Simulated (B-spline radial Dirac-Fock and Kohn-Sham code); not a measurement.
**Form factor and incoherent scattering function of Fr⁷²⁺**

System: Fr⁷²⁺, 1s2 2s2 2p6 3s2 3p3.

Level of theory: Dirac-Fock densities; a B-spline atomic structure program. f₀ is the Fourier transform of the spherical electron density, S the Waller-Hartree incoherent function, and s = sin θ/λ. The electron scattering factor follows from the Mott-Bethe formula f_e = 0.023934 Å⁻¹·(Z − f₀)/s².

| s (Å⁻¹) | f₀ | S | f_e (Å) |
| --- | --- | --- | --- |
| 0 | 15.000 | 0.000 | – |
| 0.05 | 14.997 | 0.004 | 689.327 |
| 0.1 | 14.988 | 0.015 | 172.353 |
| 0.15 | 14.973 | 0.033 | 76.617 |
| 0.2 | 14.953 | 0.059 | 43.109 |
| 0.25 | 14.927 | 0.092 | 27.600 |
| 0.3 | 14.894 | 0.132 | 19.175 |
| 0.35 | 14.857 | 0.179 | 14.095 |
| 0.4 | 14.813 | 0.233 | 10.798 |
| 0.45 | 14.764 | 0.294 | 8.538 |
| 0.5 | 14.710 | 0.361 | 6.921 |
| 0.6 | 14.586 | 0.513 | 4.814 |
| 0.7 | 14.441 | 0.688 | 3.544 |
| 0.8 | 14.278 | 0.884 | 2.720 |
| 0.9 | 14.096 | 1.098 | 2.154 |
| 1 | 13.899 | 1.327 | 1.750 |
| 1.1 | 13.687 | 1.570 | 1.450 |
| 1.2 | 13.462 | 1.823 | 1.222 |
| 1.4 | 12.978 | 2.352 | 0.904 |
| 1.6 | 12.462 | 2.894 | 0.697 |
| 1.8 | 11.926 | 3.435 | 0.555 |
| 2 | 11.382 | 3.961 | 0.452 |
| 2.5 | 10.057 | 5.162 | 0.295 |
| 3 | 8.870 | 6.166 | 0.208 |
| 3.5 | 7.878 | 6.996 | 0.155 |
| 4 | 7.077 | 7.698 | 0.120 |
| 5 | 5.902 | 8.869 | 0.078 |
| 6 | 5.024 | 9.852 | 0.055 |

f₀ starts at the number of electrons, 15, and has fallen to half at s ≈ 3.74 Å⁻¹. The sum of ⟨r²⟩ over the electrons is 0.1603 bohr². For an ion f_e diverges as s goes to zero, because of the net charge.

Values without a named source are computed, but for edge energies of neutral atoms, which are taken from tables.
